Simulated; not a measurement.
The numbers below are computed, except where a source is named.
Numerical settings for neutral curium, [Rn] 5f7 6d1 7s2. Code: a radial shooting solver on a logarithmic mesh with Libxc functionals. Model: Dirac Kohn-Sham, LDA (Slater exchange, Perdew-Wang correlation), spin-unpolarised, spherical densities, finite nucleus; open shells fill j = l - 1/2 first; Fermi nuclear charge, rms radius 5.8153 fm. The defaults (mesh step 0.008 in ln r, mesh end at 40 bohr or more with all orbitals vanishing there, Anderson mixing 0.5 over 9 steps, residual threshold near 1e-9 with the energy settled to 1e-9 hartree or 1e-11 of itself, here a cap of 57 iterations) give E = -31324.150 hartree and 6d3/2 at -2.423 eV in 15 iterations. Run on one thread of a shared host, so times are rough (Arm Neoverse V1): 0.23 s of CPU time, 0.23 s wall, 15 iterations on 2440 mesh points. Changes against that run (0 stands for a change within the tolerance of the run):

setting                     iterations         converged  E (mhartree)  e(6d3/2) (meV)  CPU (s)
mesh step in ln r 0.005             15               yes             0               0     0.35
mesh step in ln r 0.03              15               yes       +0.0305               0     0.08
mesh step in ln r 0.2                4                no      diverged               -     0.01
mesh end (bohr) 3                   14  level above zero     +4.31e+03       +2.79e+04     0.16
mesh end (bohr) 8                   15               yes         +13.3            +508     0.21
residual threshold 1e-13            24               yes             0               0     0.29
residual threshold 0.1               9               yes             0            +3.8     0.17
mixing 1.5                          15               yes             0               0     0.24
linear mixing, mixing 0.05          57                no         +2.61            -131      0.7
linear mixing, mixing 0.5           30               yes             0               0     0.35
mixing history 20                   21               yes             0               0     0.28
iteration cap 8                      8                no             0            +3.8     0.13

Settled on a wrong energy, with an occupied level pushed above zero by the early mesh end: mesh end (bohr) 3 (+4.31 hartree). Apart from these: settings that end as converged yet miss the energy by more than 1 mhartree: mesh end (bohr) 8 (+0.0133 hartree). A mesh that ends early acts as a hard wall.
